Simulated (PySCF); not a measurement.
Work out the structure from these simulated measurements.

Formula: C7H14OS.

| Property | Result |
| --- | --- |
| NMR, other nuclei | isotropic shieldings of nuclei other than C and H, by class: 280 (1 O), 159 (1 S) ppm [GIAO B3LYP/pcSseg-1] |
| Rotational structure | rotational constants A, B, C: 2.158, 0.975, 0.798 GHz [PBE0-D3(BJ)/def2-SVP] |
| Polarisability | 107.3 au [PBE0/def2-SVPD] |
| 13C NMR | chemical shifts (computed TMS as zero) by class: 67.6 (1 C), 41.5 (1 C), 35.8 (1 C), 30.9 (1 C), 30.5 (1 C), 21.7 (1 C), 15.1 (1 C) ppm [GIAO B3LYP/pcSseg-1] |
| 1H NMR | chemical shifts (computed TMS as zero) by class: 3.26 (1 H), 2.17 (1 H), 2.15 (3 H), 1.99 (1 H), 1.98 (1 H), 1.72 (1 H), 1.70 (1 H), 1.57 (1 H), 1.57 (1 H), 1.09 (3 H) ppm [GIAO B3LYP/pcSseg-1] |
| Dipole | 3.96 D [PBE0/def2-SVPD] |
| Valence photoelectron | vertical ionisation energy: 8.39 eV [ΔSCF PBE0/def2-SVPD] |

Electronic properties: PySCF, gas phase, density fitting. Levels stand in brackets. Geometry: PBE0-D3(BJ)/def2-SVP, one conformer, isolated molecule. Each NMR value is the plain mean over a class of atoms that symmetry, rotation or inversion makes alike.

Question: Propose a structure and show how it fits.

Answer: Numbering: `[CH3:1][C@@H:2]([CH:3]1[CH2:4][CH2:5][CH2:6]1)[S@@:7]([CH3:8])=[O:9]`. 7 carbons fall into 7 classes; from least to most shielded: chain sp3 carbon bound to sulfur [C2] (67.6 ppm), S-methyl carbon [C8] (41.5 ppm), four-membered-ring carbon [C6] (35.8 ppm), four-membered-ring carbon [C4] (30.9 ppm), four-membered-ring carbon [C3] (30.5 ppm), four-membered-ring carbon [C5] (21.7 ppm), methyl carbon [C1] (15.1 ppm). Hydrogen classes from least to most shielded: 1 H on a four-membered-ring carbon, C3 (3.26 ppm), 1 H on a four-membered-ring carbon, C6 (2.17 ppm), 3 H on an S-methyl carbon, C8 (2.15 ppm, a mean of values up to 0.7 ppm apart in this geometry), 1 H on a four-membered-ring carbon, C4 (1.99 ppm), 1 H on a four-membered-ring carbon, C5 (1.98 ppm), 1 H on a four-membered-ring carbon, C5 (1.72 ppm), 1 H on a four-membered-ring carbon, C4 (1.70 ppm), 1 H on an sp3 carbon bound to sulfur, C2 (1.57 ppm), 1 H on a four-membered-ring carbon, C6 (1.57 ppm), 3 H on a methyl carbon, C1 (1.09 ppm). The other shieldings belong to: 280 ppm, sulfinyl oxygen [O9]; 159 ppm, sulfinyl sulfur [S7]. The first electron is taken from the HOMO, whose largest Löwdin shares are 0.49 on the sulfinyl oxygen, 0.29 on the sulfinyl sulfur, 0.07 on the sp3 carbon bound to sulfur and 0.06 on the S-methyl carbon. The optimised geometry has point group C1 and is an asymmetric top. Structure: `[C@@H]([S@](=O)C)(C1CCC1)C`. Computed isomers that give other values at the same levels: `C[C@@H]1CCC[S@@](=O)CC1` (rotational constant A: 2.493 GHz; this holds for the one conformer computed). The assignments are read from this structure; whether some other isomer fits the data as well wasn't checked. The mirror image fits equally.

Shape of the structure used: `[CH3:1][C@@H:2]([CH:3]1[CH2:4][CH2:5][CH2:6]1)[S@@:7]([CH3:8])=[O:9]`: C1–C2–C3–C4 -52°, C1–C2–S7–C8 172°.

Wall times with 23 atoms in the input: B3LYP/pcSseg-1 NMR shielding, 41 s; PBE0-D3(BJ)/def2-SVP geometry optimisation (2 runs), 3.7 to 4.4 min each; TDDFT PBE0/def2-SVPD, 5.9 min. They ran on one thread of Arm Neoverse V1 (where recorded). The times give a sense of scale, and aren't a controlled comparison. Some hosts were shared with other jobs.
